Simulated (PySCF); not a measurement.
Geometry (Å), atoms numbered from 1 in this order:
```xyz
13

W    -0.041   -0.004   -0.044
C    -0.050   -0.014    1.980
S    -0.033   -0.023    3.528
C    -0.004    0.010   -2.153
O     0.034    0.020   -3.293
C     1.983   -0.003   -0.008
S     3.530   -0.004    0.051
C    -2.150   -0.007   -0.046
O    -3.290   -0.011   -0.029
C    -0.010    2.074   -0.002
O     0.029    3.213    0.044
C    -0.006   -2.082   -0.022
O     0.037   -3.221    0.014
```

- σ from GIAO-B3LYP/pcSseg-1 (def2-TZVP on W)
- PBE0-D3(BJ)/def2-SVP structure
- run in PySCF 2.14
- equivalent nuclei averaged, isolated molecule, scalar relativity only through the core potential, one computed conformer

References, each an isolated molecule treated in the same way: TMS for $^{13}$C (179.24 ppm); CS2 for $^{33}$S (485.41 ppm); H2O for $^{17}$O (334.04 ppm).

| atoms | nucleus | count | δ (ppm) |
| --- | --- | --- | --- |
| O11/O13 | $^{17}$O | 2 | 419.5 |
| C4/C8 | $^{13}$C | 2 | ? |
| C10/C12 | $^{13}$C | 2 | 212.2 |
| O5/O9 | $^{17}$O | 2 | ? |
| C2/C6 | $^{13}$C | 2 | 335.0 |
| S3/S7 | $^{33}$S | 2 | 353 |

Fill in the missing shifts.

Answers


- C4/C8: 211.5 ppm, carbon bonded to O, W
- O5/O9: 425.2 ppm, oxygen bonded to C

W is described by an effective core potential, so it has no shielding of its own here; spin–orbit effects on the atoms bonded to it, which can be large, are absent, and the values of these neighbours are rough. Shifts are as computed, not scaled to solution data. Of 1309 compounds with measured shifts, 239 miss one by over three times the rms of a fit or turn the order of signals round; such compounds aren't used in these exercises. Unscaled 17O shifts of doubly bonded oxygen tend to come out too high, by tens of ppm or more. Experimental scales use liquid or dissolved standards, which lie at an offset from isolated H2O (liquid H2O: subtract about 36 ppm).

Cost: the B3LYP/pcSseg-1 W:def2-TZVP NMR shielding run behind this (13 atoms in its input) took 75 s on one thread of Arm Neoverse V1, with a peak memory of 1.6 GiB. The host was shared with other jobs.
